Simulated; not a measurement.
Consider the formal exchange of groups at a Zn–N bond: `[NH2][Zn][NH2]` + `[AlH2][Cl]` → `[NH2][Zn][AlH][Cl]` + NH₃.

Gas-phase electronic energies from the program, PBE0-D4/def2-TZVP geometries. CCSD(T)/CBS is the MP2 limit (def2-TZVPP, def2-QZVPP) plus CCSD(T) − MP2 in def2-TZVPP, frozen cores. This one scheme is used for every species. Scalar relativity is left out up to krypton. Each species was taken in one conformer, which may not be the lowest.

```json
{"species": "`[NH2][Zn][NH2]`", "HF/def2-TZVPP energy (Eh)": "-1889.08590"}
{"species": "`[AlH2][Cl]`", "HF/def2-TZVPP energy (Eh)": "-702.66259"}
{"species": "`[NH2][Zn][AlH][Cl]`", "HF/def2-TZVPP energy (Eh)": "-2535.53902"}
{"species": "NH₃", "HF/def2-TZVPP energy (Eh)": "-56.22104"}
```

(1) Work out ΔE.

Largest T1 diagnostic among the species: 0.015.

## Answers

(1) ΔE = (-2535.53902) + (-56.22104) − (-1889.08590) − (-702.66259) = -0.01157 Eh = -30.4 kJ/mol. CCSD(T)/CBS gives -25.6 kJ/mol.

In def2-TZVPP, CCSD(T) changes the Hartree–Fock value by +5.4 kJ/mol (the triples alone add +0.2 kJ/mol) and MP2 by +14.2 kJ/mol. Leaving LDA and LC-ωPBE aside and taking each functional with its dispersion term where it has one, the values, not all of them listed here, spread over 14.8 kJ/mol, from PBE-D4 to CAM-B3LYP-D4. LDA lies +7.6 kJ/mol from PBE without D4.

Wall-clock times of runs on species here (4 to 7 atoms): PBE0-D4/def2-TZVPP single point (4 runs), 0.46 to 4.1 s each; PBE0-D4/def2-TZVP vibrational analysis (4 runs), 2.9 s to 2.1 min each. They ran on 2 to 4 threads of various AMD EPYC and Arm Neoverse processors (where recorded). Some hosts were shared with other jobs. The program was a development build.
